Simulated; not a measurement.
A set of 12 reactions (ligand exchange), with CCSD(T)/CBS values in kJ/mol:

| reaction | ΔE |
| --- | --- |
| `C/C=C\[NH][AlH2]` + `O=CN[SiH3]` → `O=C[N]([AlH2])[SiH3]` + `C/C=C/N` | 12.4 |
| `C[SiH](N)[GaH2]` + `O[SiH3]` → `[SiH3][O][GaH2]` + `C[SiH2]N` | -80.1 |
| `FB(F)C[SiH3]` + `COCS` → `COCS[SiH3]` + `CB(F)F` | -53.2 |
| `O[SiH2][SiH]([SiH3])S` + `OPS` → `OP([SiH3])S` + `O[SiH2][SiH2]S` | -1.2 |
| `[SiH3][CH2][AlH][Cl]` + `C[O][Ga]([OH])[SH]` → `C[O][Ga]([SH])[O][SiH3]` + `[CH3][AlH][Cl]` | -89.2 |
| `B[CH]([SiH3])[GeH3]` + `O[SiH](O)O` → `O[SiH](O)[O][GeH3]` + `BC[SiH3]` | -29.5 |
| `B[SiH2][SiH](C)Cl` + CH₃OH → `B[SiH2]OC` + `C[SiH2]Cl` | -84.8 |
| `ClB(Cl)[SeH]` + CH₃OH → `COB(Cl)Cl` + H₂Se | -71.0 |
| `[OH][SnH2][CH2][SiH3]` + CH₃OH → `C[O][SnH2][OH]` + `C[SiH3]` | -27.5 |
| `O[SiH2]SC[SiH3]` + `[NH2][GaH][OH]` → `[NH2][GaH][O][SiH2]O` + `[SiH3]CS` | -72.4 |
| `CN([SiH3])[SiH3]` + `[OH][Ge][F]` → `[F][Ge][O][SiH3]` + `CN[SiH3]` | -41.5 |
| `BC(B)O[SiH3]` + `OB[SiH2][AlH2]` → `BOB[SiH2][AlH2]` + `BCO[SiH3]` | -96.6 |

Gas-phase electronic energies from the program, PBE0-D4/def2-TZVP geometries. CBS: MP2 limit from def2 TZ/QZ plus the TZ coupled-cluster correction, frozen cores. This one scheme is used for every species. Double bonds are as drawn, so ΔE can hold a change between cis and trans. Functionals use def2-TZVPP. B3LYP here is the variant with VWN-RPA as its local correlation; programs differ in this. def2 core potentials past Kr. For Ga, Ge, Se, Sn outer-core shells are correlated without core-valence functions, which leaves a few kJ/mol of doubt a bond. Scalar relativity is left out up to krypton. One conformer a species, not always the lowest. Close contacts that the SMILES don't draw, and that count in the energies: Cl···B 2.25 Å in `B[SiH2][SiH](C)Cl`.

Give the mean, mean absolute and largest difference (level minus CCSD(T)/CBS, kJ/mol) for: PBE-D4, r2SCAN-D4, PBE0-D4, ωB97X-V, ωB97M-V, B2PLYP, PBE, PBE0, B3LYP, HF/def2-TZVPP, SCS-MP2/def2-TZVPP, MP2/def2-QZVPP, MP2/CBS(def2), CCSD/CBS(def2). (Estimate.)

The calculation gave: 
| level | mean | mean absolute | largest |
| --- | --- | --- | --- |
| PBE-D4 | 8.2 | 8.8 | 39.2 |
| r2SCAN-D4 | -0.3 | 3.4 | 10.8 |
| PBE0-D4 | 5.5 | 5.7 | 26.6 |
| ωB97X-V | -2.5 | 2.8 | -10.6 |
| ωB97M-V | -1.5 | 2.3 | -8.8 |
| B2PLYP | -5.8 | 6.6 | -13.2 |
| PBE | 6.6 | 7.9 | 31.7 |
| PBE0 | 4.1 | 4.7 | 19.9 |
| B3LYP | -6.6 | 8.2 | -17.4 |
| HF/def2-TZVPP | -20.1 | 21.3 | -69.8 |
| SCS-MP2/def2-TZVPP | -5.1 | 5.4 | -16.1 |
| MP2/def2-QZVPP | -0.3 | 2.2 | -8.3 |
| MP2/CBS(def2) | 0.5 | 2.7 | 6.4 |
| CCSD/CBS(def2) | -2.4 | 2.9 | -11.4 |

The largest T1 diagnostic in the set is 0.017, for `BOB[SiH2][AlH2]` (customary mark 0.02).

CCSD(T)/CBS is a level of theory with its own doubt, and the functionals carry their triple-zeta basis error, so these figures describe this set and don't rank the functionals.

Wall times of runs on species here (3 to 13 atoms): PBE-D4/def2-TZVPP single point (46 runs), 0.65 to 7 s each on 2 to 4 threads, plus one NVIDIA H100 GPU for one of the runs; r2SCAN-D4/def2-TZVPP single point (46 runs), 1.1 to 11 s each on 2 to 4 threads, plus one NVIDIA H100 GPU for one of the runs; wB97X-V/def2-TZVPP single point (46 runs), 1.3 to 20 s each on 2 to 4 threads, plus one NVIDIA H100 GPU for one of the runs; MP2/def2-QZVPP single point (42 runs), 3.6 to 57 s each on 2 to 4 threads, plus one NVIDIA H100 GPU for 4 of the runs; PBE0-D4/def2-TZVP relaxation (46 runs), 2.9 s to 2.9 min each on 2 to 4 threads, plus one NVIDIA H100 GPU for 4 of the runs; PBE0-D4/def2-TZVP vibrational analysis (30 runs), 4.5 s to 5.2 min each on 2 to 4 threads. They ran on various AMD EPYC, Arm Neoverse and Intel Xeon processors (where recorded). Some hosts and some GPUs were shared with other jobs. The program was a development build.
